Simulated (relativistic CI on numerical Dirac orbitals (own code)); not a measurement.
Calculated at this level of theory: Dirac-Coulomb-Breit CI, separate exchange-only KLI orbitals for each configuration, model QED (radiative potential, 1s self-energy scaled to tabulated hydrogen-like ionisation energies up to Z = 110 and extrapolated), unscaled Slater integrals (own radial code, finite nucleus).

Configurations in the expansion (outside the closed core [Kr] 4d10): 4f14 5s2 5p6, 4f14 5s2 5p5 5d, 4f14 5s2 5p5 5f, 4f14 5s 5p6 5d, 4f14 5s2 5p5 5g, 4f14 5s 5p6 5f, 4f14 5s2 5p5 6s, 4f14 5s 5p6 5g, 4f14 5s2 5p5 6p, 4f14 5s2 5p5 6d, 4f14 5s 5p6 6s, 4f13 5s2 5p6 5d, 4f14 5s2 5p5 6f, 4f14 5p6 5d 5f, 4f14 5s 5p6 6p, 4f14 5p6 5d2, 4f14 5p5 5d3, 4f14 5p5 5d2 5f, 4f14 5p5 5d2 5g, 4f14 5p5 5d2 6s, 4f14 5p6 5f2, 4f14 5p5 5d 5f2, 4f14 5p5 5f3, 4f14 5p5 5f2 5g, 4f14 5p5 5f2 6s, 4f14 5p6 5g2, 4f14 5p5 5d 5g2, 4f14 5p5 5f 5g2, 4f14 5p5 5g3, 4f14 5p5 5g2 6s. Double excitations out of closed p, d and f shells are left out; levels of such configurations are missing from the list, as are those of other unlisted configurations, and high levels can miss mixing partners. These lack a partner that the ground configuration has and come out too high: 4f14 5s2 5p5 6p, 4f14 5s2 5p5 6d, 4f13 5s2 5p6 5d, 4f14 5s2 5p5 6f.

At this charge energies of transitions that change n are usually good to better than 1 %, and those within a shell (Δn = 0) to a few per cent.

Outline of the computed level scheme of Cn XLV. Lowest level of each configuration: 4f14 5s2 5p6 1S_0 at 0.000 eV; 4f14 5s2 5p5 5d 3P°_0 at 161.183 eV; 4f14 5s2 5p5 5f 3D_1 at 420.066 eV; 4f14 5s2 5p5 6s 3P°_2 at 520.120 eV; 4f14 5s 5p6 5d 3D_1 at 551.921 eV; 4f14 5s2 5p5 6p 3P_1 at 577.670 eV; 4f14 5s2 5p5 5g 3F°_2 at 639.882 eV.

Some strong electric-dipole decays among the lowest 45 levels: 4f14 5s2 5p5 5d 3D°_1 → 4f14 5s2 5p6 1S_0 (9.6e+12 s⁻¹); 4f14 5s2 5p5 6s 1P°_1 → 4f14 5s2 5p6 1S_0 (5.8e+12 s⁻¹); 4f14 5s 5p6 5d 3D_2 → 4f14 5s2 5p5 5d 3F°_3 (4.8e+12 s⁻¹); 4f14 5s 5p6 5d 3D_3 → 4f14 5s2 5p5 5d 3F°_4 (4.6e+12 s⁻¹); 4f14 5s 5p6 5d 3D_1 → 4f14 5s2 5p5 5d 3P°_1 (3.7e+12 s⁻¹); 4f14 5s2 5p5 6p 3D_2 → 4f14 5s2 5p5 5d 3F°_3 (3.3e+12 s⁻¹); 4f14 5s 5p6 5d 1D_2 → 4f14 5s2 5p5 5d 1D°_2 (3.1e+12 s⁻¹); 4f14 5s 5p6 5d 3D_1 → 4f14 5s2 5p5 5d 3D°_2 (3.1e+12 s⁻¹).

LS names give the leading component of a level, which can be under half, so a name can repeat, a term be missing and a line seem to break the LS rules.

The run behind this took 6.1 s on one thread of Intel Xeon 6975P-C (Granite Rapids). The host was shared, so the time is rough.
